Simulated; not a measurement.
Total energies of Cu(PH3)(CN) (CH₃CuNP) from the program at PBE0-D4/def2-TZVP, gas phase (1 Eh = 27.2114 eV = 2625.5 kJ/mol). The reference geometry is relaxed at PBE-D4/def2-SVP.

| atom | x (Å) | y (Å) | z (Å) |
| --- | --- | --- | --- |
| Cu1 | 0.8182 | -0.1959 | -0.1518 |
| P2 | -1.2777 | 0.3045 | 0.2446 |
| H3 | -1.8400 | 1.4859 | -0.3344 |
| H4 | -1.7090 | 0.5221 | 1.5914 |
| H5 | -2.3052 | -0.6121 | -0.1443 |
| C6 | 2.5935 | -0.6192 | -0.4931 |
| N7 | 3.7203 | -0.8852 | -0.7124 |

```
                 state   geometry  energy (Eh)
      charge 0 singlet  reference  -2076.11150
      charge 1 doublet  reference  -2075.75119
free Cu atom (doublet)          –  -1640.24417
 free P atom (quartet)          –   -341.13505
 free H atom (doublet)          –     -0.50104
 free C atom (triplet)          –    -37.80537
 free N atom (quartet)          –    -54.54382
```

Problem. Work out the vertical ionisation energy to the doublet.

Solution. E(charge 1 doublet) − E(charge 0 singlet) = -2075.75119 − (-2076.11150) = 0.36031 Eh = 9.80 eV. For comparison, −ε of the highest occupied level is 7.78 eV at this level, 2.02 eV less.

Problem. What is the binding energy per atom against free atoms?

Solution. Atoms: 1 × (-1640.24417) + 1 × (-341.13505) + 3 × (-0.50104) + 1 × (-37.80537) + 1 × (-54.54382) = -2075.23153 Eh. Binding: -2075.23153 − (-2076.11150) = 0.87997 Eh = 23.95 eV, or 3.42 eV for each of 7 atoms (no zero-point energy, no counterpoise term).

Cost: of two timed runs behind this (PBE0-D4/def2-TZVP single point; inputs of 7 atoms), the shorter took 4.2 s of wall time and the longer 13 s, on 4 threads of Arm Neoverse V1. Launch command: `dft run in.yaml --threads 4 --pin off --events-out ev --progress --plain --max-ram 3916MiB`. The hosts were shared, and the program was a development build.
